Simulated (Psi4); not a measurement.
Someone meant to run CCSD/STO-3G run with Psi4 on hexafluoropropene (C₃F₆), singlet, at a GFN2-xTB geometry.

The Psi4 input:
```
memory 2 GB

molecule mol {
0 3
F 
C  1 1.309927
F  2 1.312509 1 111.674230
C  2 1.332691 1 125.194145 3 -179.999999
F  4 1.334833 2 121.354589 1 -0.000001
C  4 1.518222 2 123.103671 1 180.000000
F  6 1.337884 4 111.562534 2 -59.606422
F  6 1.337884 7 106.682388 4 -122.070336
F  6 1.325359 7 107.773566 8 -115.512299
}

set {
  basis sto-3g
  reference uhf
}

energy('ccsd')
print_variables()
```

The log (banner, timings and long lists left out):

```
   => Loading Basis Set <=

    Name: STO-3G
    Role: ORBITAL
    Keyword: BASIS

         ---------------------------------------------------------
                                   SCF
               by Justin Turney, Rob Parrish, Andy Simmonett
                          and Daniel G. A. Smith
                              UHF Reference
         ---------------------------------------------------------

  ==> Geometry <==

    Molecular point group: c1
    Full point group: C1

    Geometry (in Angstrom), charge = 0, multiplicity = 3:

       Center              X                  Y                   Z               Mass
    ------------   -----------------  -----------------  -----------------  -----------------
         F            0.000000015345    -0.691409979364    -2.533291497734    18.998403162730
         C            0.000000015345    -0.691409979364    -1.223364497734    12.000000000000
         F            0.000000015345    -1.911122990552    -0.738617094008    18.998403162730
         C           -0.000000003663     0.397670168898    -0.455269625896    12.000000000000
         F           -0.000000005140     1.622244502941    -0.986491649434    18.998403162730
         C           -0.000000002696     0.342289135107     1.061941955387    12.000000000000
         F           -1.073257391985    -0.304742421168     1.530345989291    18.998403162730
         F            1.073257376380    -0.304742419072     1.530346015588    18.998403162730
         F           -0.000000015622     1.559107998624     1.587230763824    18.998403162730

  Running in c1 symmetry.

  Rotational constants: A =      0.08421  B =      0.04255  C =      0.03313 [cm^-1]
  Rotational constants: A =   2524.49127  B =   1275.65896  C =    993.22610 [MHz]
  Nuclear repulsion =  511.088654153677680

  Charge       = 0
  Multiplicity = 3
  Electrons    = 72
  Nalpha       = 37
  Nbeta        = 35

  ==> Algorithm <==

  SCF Algorithm Type is PK.
  DIIS enabled.
  MOM disabled.
  Fractional occupation disabled.
  Guess Type is SAD.
  Energy threshold   = 1.00e-08
  Density threshold  = 1.00e-08
  Integral threshold = 1.00e-12

  ==> Primary Basis <==

  Basis Set: STO-3G
    Blend: STO-3G
    Number of shells: 27
    Number of basis functions: 45
    Number of Cartesian functions: 45
    Spherical Harmonics?: true
    Max angular momentum: 1

  ==> Integral Setup <==

  Using in-core PK algorithm.
   Calculation information:
      Number of atoms:                   9
[...]
  @UHF Final Energy:  -700.27171667418054
    Total Energy =                       -700.2717166741805386
[...]
             19   2         0.0189548206
             25   5        -0.0156004611
             20   1         0.0142125776

    Largest TIJAB Amplitudes:
     32  27   5   3         0.0096862422
     36  34   3   1         0.0094737535
     33  32   4   3        -0.0092585361
     33  32   3   2        -0.0086929715
     32  31   5   3         0.0085393878
     32  28   5   4         0.0079531032
     34  33   5   3         0.0079398020
     32  28   5   0        -0.0077187244
     33  32   3   0        -0.0076969058
     33  28   4   3         0.0074909079

    Largest Tijab Amplitudes:
     31  28   7   0        -0.0181141383
     27  22   2   0        -0.0166833404
     25  22   2   0        -0.0165669680
     23  22   8   0        -0.0163706650
     31  28   4   0        -0.0146584581
     31  29   2   0        -0.0145344367
     23  21   2   0        -0.0141461032
     31  22   4   0        -0.0134232853
     23  18   4   0        -0.0127486094
     31  28   7   1        -0.0126211825

    Largest TIjAb Amplitudes:
     36  15   1   0        -0.0387398485
     21  20   3   5         0.0293514319
     32  32   5   6        -0.0284426195
     33  33   5   6        -0.0246035985
     24  22   0   2        -0.0245758242
     17  17   5   6         0.0229914509
     24  25   0   0         0.0219503401
     24  27   0   0         0.0212850379
     34  34   1   3        -0.0211671629
     24  23   6   0         0.0204627701

    SCF energy       (wfn)                    = -700.271716674180539
    Reference energy (file100)                = -700.271716674182244

    Opposite-spin MP2 correlation energy      =   -0.173038463003542
    Same-spin MP2 correlation energy          =   -0.039912394262655
    Singles MP2 correlation energy            =   -0.000000000000000
    MP2 correlation energy                    =   -0.212950857266197
      * MP2 total energy                      = -700.484667531448395

    Opposite-spin CCSD correlation energy     =   -0.227462274771461
    Same-spin CCSD correlation energy         =   -0.043351893968559
    Singles CCSD correlation energy           =   -0.000000000000000
    CCSD correlation energy                   =   -0.270814168740020
      * CCSD total energy                     = -700.542530842922247

  Variable Map:
  ----------------------------------------------------------------------------
[...]
  Array Variable Map:
  ----------------------------------------------------------------------------
[...]
[...]
```

Task: Diagnose this run.

Result: The multiplicity was typed as 3. The run ends without an error, but with the wrong result: -700.54253 Eh against -700.70955 Eh for the correct input (104.8 kcal/mol). Mend: 0 1.
```diff
 molecule mol {
-0 3
+0 1
 F 
   basis sto-3g
-  reference uhf
+  reference rhf
 }
```
